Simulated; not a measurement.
Results of a calculation; reference values are marked as such.
All-electron atom: Nd I in [Xe] 4f4 6s2 (the NIST ground configuration). Level of theory: scalar-relativistic Kohn-Sham, MS2 meta-GGA, spin-polarised, spherical densities, finite nucleus; open shells are filled with parallel spins first (spin-orbit coupling, left out, can overturn this in heavy ions); meta-GGA in the generalised Kohn-Sham scheme; Fermi nuclear charge, rms radius 4.9123 fm (a radial shooting solver on a logarithmic mesh with Libxc functionals).

Unscreened Slater integrals over Kohn-Sham orbitals (cm^-1). They are taken over the spin-up orbitals.

integral,value
"F0(4f,4f)",190340
"F2(4f,4f)",86446
"F4(4f,4f)",53500
"F6(4f,4f)",38288
"F0(4f,6s)",58295
"G3(4f,6s)",2487.0
"F0(4f,5p)",133360
"F2(4f,5p)",49694
"G2(4f,5p)",30200
"G4(4f,5p)",22386
"F0(4f,5s)",149350
"G3(4f,5s)",33103
"F0(6s,6s)",45027
"F0(6s,5p)",56464
"G1(6s,5p)",3820.2
"F0(6s,5s)",57222
"G0(6s,5s)",2021.8
"F0(5p,5p)",115010
"F2(5p,5p)",61938
"F0(5p,5s)",123360
"G1(5p,5s)",82384
"F0(5s,5s)",134340

Derived for the open shells (J is the average intra-shell exchange parameter used in DFT+U). 4f: F4/F2 = 0.619, F6/F2 = 0.443, J = (286 F2 + 195 F4 + 250 F6)/6435 = 6951 cm^-1.

Cost: the calculation behind this took 0.56 s of wall time on one thread (processor not recorded).
